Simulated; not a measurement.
Reactions of `O=[CH][GeH3]`.

Calculated with an electronic-structure code (gas phase, PBE0-D4/def2-TZVP geometries, no zero-point term in ΔE). CCSD(T)/CBS adds triple-zeta CCSD(T) − MP2 to the extrapolated MP2 energy (def2 sets, frozen cores). This one scheme is used for every species. Functionals use def2-TZVPP. For As, Ge, Se outer-core shells are correlated without core-valence functions, which leaves a few kJ/mol of doubt a bond. Scalar relativity is left out up to krypton. Each species was taken in one conformer, which may not be the lowest.

```tsv
reaction	CCSD/CBS(def2) (kJ/mol)	r2SCAN-D4 (kJ/mol)	PBE-D4 (kJ/mol)	MP2/CBS(def2) (kJ/mol)
`O=[CH][GeH3]` + `OC[SiH2]O` → `O=C[SiH](O)CO` + GeH₄	-21	-24	-22	-21
`O=[CH][GeH3]` + `N[SiH](O)F` → `O[SiH](F)[NH][GeH3]` + `C=O`	-35	-24	-19	-37
`O=[CH][GeH3]` + `CO[SiH2]N` → `CO[SiH2][NH][GeH3]` + `C=O`	-34	-23	-17	-36
`O=[CH][GeH3]` + `N[SiH](O)S` → `O[SiH](S)[GeH3]` + `NC=O`	-3	-23	-33	-6
`O=[CH][GeH3]` + `O[AsH2]` → `O[AsH][GeH3]` + `C=O`	-58	-56	-57	-61
`O=[CH][GeH3]` + `C[O][AlH][SeH]` → `O=[CH][GeH2][SeH]` + `C[O][AlH2]`	66	65	60	65
`O=[CH][GeH3]` + HCl → `[Cl][GeH3]` + `C=O`	-96	-92	-85	-98
`O=[CH][GeH3]` + `OCC1CO1` → `O=COCC1CO1` + GeH₄	-65	-80	-72	-68
`O=[CH][GeH3]` + NH₃ → `[NH2][GeH3]` + `C=O`	-22	-14	-8	-23
`O=[CH][GeH3]` + CH₃NH₂ → `C[NH][GeH3]` + `C=O`	-24	-16	-11	-28
```

(1) Give the CCSD(T)/CBS values in the same order. (Estimate.)

Largest T1 diagnostic: 0.016, for `NC=O`.

Results:

(1) The program gave: -22, -34, -33, -5, -58, 66, -93, -67, -20, -24 kJ/mol.

Wall-clock times of runs on species here (2 to 14 atoms): PBE-D4/def2-TZVPP single point (25 runs), 0.25 to 9 s each on 2 to 4 threads, plus one NVIDIA H100 GPU for 2 of the runs; PBE0-D4/def2-TZVP vibrational analysis (18 runs), 1.5 s to 2.8 min each on 2 to 4 threads, plus one NVIDIA H100 GPU for one of the runs. They ran on various AMD EPYC, Arm Neoverse and Intel Xeon processors (where recorded). Some hosts and some GPUs were shared with other jobs. The program was a development build.
